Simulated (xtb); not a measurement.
xtb input:

```bash
xtb mol.xyz --gfn 1 --sp --chrg 0 --uhf 0
```
mol.xyz:
```
4

Te    -0.01364257     0.01570217    -1.36551830
Te    -0.02506281     0.00587325     1.36543410
H      1.58370894     0.46887769    -1.51907689
H      0.42897095    -1.59079914     1.52345558
```

Which total energy does the run end on?

-8.64760 Eh (GFN1-xTB).
